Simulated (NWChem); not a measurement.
System meant: C2H2BFO2; SMILES O1C=COB1F

The following NWChem deck was run.

```
start job
memory heap 200 mb stack 900 mb global 1100 mb
geometry units angstroms noautoz
  F      0.000000     0.000000    -2.024233
  B      0.000000     0.000000    -0.711114
  O      0.000000     1.133378     0.062302
  C      0.000000     0.670238     1.353587
  C      0.000000    -0.670238     1.353587
  O      0.000000    -1.133378     0.062302
  H      0.000000     1.395720     2.163259
  H      0.000000    -1.395720     2.163259
end
basis spherical
  * library def2-svp
end
dft
  xc b3lyp
  iterations 4
  mulliken
end
task dft energy
```

End of the output:

```
    Atom       Charge   Shell Charges
 -----------   ------   -------------------------------------------------------
    1 F    9     8.93   1.98  0.97  0.70  3.21  2.06  0.01
    2 B    5     5.22   1.96  0.45  0.18  1.43  0.59  0.61
    3 O    8     7.99   1.97  0.88  0.55  2.74  1.82  0.03
    4 C    6     5.97   1.96  0.60  0.30  1.88  1.08  0.14
    5 C    6     5.97   1.96  0.60  0.30  1.88  1.08  0.14
    6 O    8     7.99   1.97  0.88  0.55  2.74  1.82  0.03
    7 H    1     0.97   0.63  0.27  0.07
    8 H    1     0.97   0.63  0.27  0.07

 center of mass
 --------------
 x =   0.00000000 y =   0.00000000 z =  -0.15098290

 moments of inertia (a.u.)
 ------------------
         686.048680576479           0.000000000000           0.000000000000
           0.000000000000         486.782591162791           0.000000000000
           0.000000000000           0.000000000000         199.266089413688

     Multipole analysis of the density
     ---------------------------------

     L   x y z        total         alpha         beta         nuclear
     -   - - -        -----         -----         ----         -------
     0   0 0 0     -0.000000    -22.000000    -22.000000     44.000000

     1   1 0 0     -0.000000     -0.000000     -0.000000      0.000000
     1   0 1 0     -0.000000     -0.000000     -0.000000      0.000000
     1   0 0 1      0.940697      0.470348      0.470348     -0.000000

     2   2 0 0    -23.808406    -11.904203    -11.904203      0.000000
     2   1 1 0      0.000000      0.000000      0.000000      0.000000
     2   1 0 1      0.000000      0.000000      0.000000      0.000000
     2   0 2 0    -24.930523    -65.744519    -65.744519    106.558514
     2   0 1 1      0.000000      0.000000      0.000000      0.000000
     2   0 0 2    -22.345759   -137.611713   -137.611713    252.877667

 ------------------------------------------------------------------------
 dft energy failed                                                                                  0
 ------------------------------------------------------------------------
 ------------------------------------------------------------------------
  current input line :
    21: task dft energy
 ------------------------------------------------------------------------
 ------------------------------------------------------------------------
 This type of error is most commonly associated with calculations not reaching convergence criteria
 ------------------------------------------------------------------------
 For more information see the NWChem manual at https://nwchemgit.github.io

0:dft energy failed:Received an Error in Communication
```

Question: Find the fault in this run and fix the input.

Answer: Convergence was not reached. Cause: the SCF was allowed too few iterations. This input runs:
```
start job
memory heap 200 mb stack 900 mb global 1100 mb
geometry units angstroms noautoz
  F      0.000000     0.000000    -2.024233
  B      0.000000     0.000000    -0.711114
  O      0.000000     1.133378     0.062302
  C      0.000000     0.670238     1.353587
  C      0.000000    -0.670238     1.353587
  O      0.000000    -1.133378     0.062302
  H      0.000000     1.395720     2.163259
  H      0.000000    -1.395720     2.163259
end
basis spherical
  F library def2-svp
  B library def2-svp
  O library def2-svp
  C library def2-svp
  H library def2-svp
end
dft
  xc b3lyp
  iterations 150
  mulliken
end
task dft energy
```
It converges to -352.42011 Ha (B3LYP/def2-SVP).
